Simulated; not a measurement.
The fermium ion Fm79+, 21 electrons, occupied as [Ar] 3d3. Calculated with a radial shooting solver on a logarithmic mesh with Libxc functionals: Dirac Kohn-Sham, LB94 model potential, spin-unpolarised, spherical densities, finite nucleus; open shells fill j = l - 1/2 first; Fermi nuclear charge, rms radius 5.89 fm (estimated from 0.836 A^(1/3) + 0.57 fm).

Spin-orbit splittings of the eigenvalues, e(l+1/2) - e(l-1/2), with zeta = 2 splitting/(2l+1) and mean radii in bohr:

shell	occ.	splitting (eV)	zeta (eV)	<r> j=l-1/2	<r> j=l+1/2
2p	6	5951	3967	0.03919	0.05038
3p	6	1552	1035	0.1151	0.1329
3d	3	315.3	126.1	0.1128	0.1179

Cost: the calculation behind this took 0.08 s on one thread (processor not recorded).
